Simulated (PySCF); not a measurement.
CH5O (SMILES C[OH2+]), charge +1, singlet, geometry from GFN2-xTB; PySCF with CCSD/3-21G.

Starting point, a job that works:

Here is a job for PySCF.
```python
from pyscf import gto, scf, cc

mol = gto.Mole()
mol.atom = '''
    C    -0.019277    0.751129    0.000910
    O    -0.019451   -0.710029    0.073094
    H    -1.053935    1.084796    0.062118
    H     0.899563   -1.056043    0.066199
    H     0.525466    1.124354    0.866679
    H     0.439888    1.112447   -0.918223
    H    -0.539715   -1.092092   -0.666982
'''
mol.basis = '3-21g'
mol.charge = 1
mol.spin = 0
mol.verbose = 4
mol.build()

mf = scf.RHF(mol)
mf.kernel()

mycc = cc.CCSD(mf)
mycc.kernel()
print('E(CCSD) = %.10f' % mycc.e_tot)
```

It converges to -114.94942 Eh.

Edit:
```diff
 mol.atom = '''
-    C    -0.019277    0.751129    0.000910
-    O    -0.019451   -0.710029    0.073094
-    H    -1.053935    1.084796    0.062118
-    H     0.899563   -1.056043    0.066199
-    H     0.525466    1.124354    0.866679
-    H     0.439888    1.112447   -0.918223
-    H    -0.539715   -1.092092   -0.666982
+C    -0.01927668    0.75112854    0.00090995
+O    -0.01945091   -0.71002909    0.07309383
+H    -1.05393514    1.08479565    0.06211764
+H     0.89956319   -1.05604335    0.06619891
+Hh     0.52546643    1.12435414    0.86667889
+H     0.43988827    1.11244731   -0.91822338
+H    -0.53971541   -1.09209225   -0.66698245
 '''
```

Task: What does the program do after this edit?

Result: The element symbol of atom 5 was typed as Hh. The program stops before any SCF cycle: `RuntimeError: Unsupported atom symbol HH`.

Edit:
```diff
 mol.basis = '3-21g'
-mol.charge = 1
+mol.charge = 2
 mol.spin = 0
```

Task: What happens when this is run?

Result: The charge was typed as 2. The program stops before any SCF cycle: `RuntimeError: Electron number 17 and spin 0 are not consistent`.

Edit:
```diff
 mycc = cc.CCSD(mf)
+mycc.max_cycle = 3
 mycc.kernel()
```

Task: What does the program do after this edit?

Result: mycc.max_cycle is too small. The run doesn't converge: `CCSD not converged`.

Edit:
```diff
 mol.atom = '''
-    C    -0.019277    0.751129    0.000910
-    O    -0.019451   -0.710029    0.073094
-    H    -1.053935    1.084796    0.062118
-    H     0.899563   -1.056043    0.066199
-    H     0.525466    1.124354    0.866679
-    H     0.439888    1.112447   -0.918223
-    H    -0.539715   -1.092092   -0.666982
+C    -0.01927668    0.75112854    0.00090995
+O    -0.01945091   -0.71002909    0.07309383
+H    -1.05393514    1.08479565    0.06211764
+H     0.89956319   -1.05604335    0.06619891
+H     0.52546643    1.12435414
+H     0.43988827    1.11244731   -0.91822338
+H    -0.53971541   -1.09209225   -0.66698245
 '''
```

Task: What does the program do after this edit?

Result: The z coordinate of atom 5 was lost. The program stops before any SCF cycle: `ValueError: Coordinates error in H     0.52546643    1.12435414`.
